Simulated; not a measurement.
Task: Th30+, 60 electrons, occupied as [Kr] 4d10 4f14. Calculated with a radial shooting solver on a logarithmic mesh with Libxc functionals: scalar-relativistic Kohn-Sham, PBEsol, spin-polarised, spherical densities, finite nucleus; Fermi nuclear charge, rms radius 5.7848 fm. Some entries of the table are withheld. Estimate them.

orbital,occ.,eigenvalue (eV),r(max) (bohr),<1/r> (bohr^-1)
1s,2,-110751.4,0.008456,117.9
2s,2,-21237.26,0.04996,27.79
2p,6,-17929.33,0.04242,23.49
3s,2,-5941.547,0.1411,10.28
3p,6,-5016.438,(1),9.062
3d,10,(2),0.1169,8.433
4s,2,-2090.076,(3),4.515
4p,6,-1783.669,0.3334,4.011
4d,10,-1466.358,0.3354,3.649
4f,14,-1128.367,0.2900,3.338

Result: 
(1) 3p r(max) (bohr): 0.1432
(2) 3d eigenvalue (eV): -4186.238
(3) 4s r(max) (bohr): 0.3136

The calculation behind this took 0.2 s (wall time) on one thread (processor not recorded).
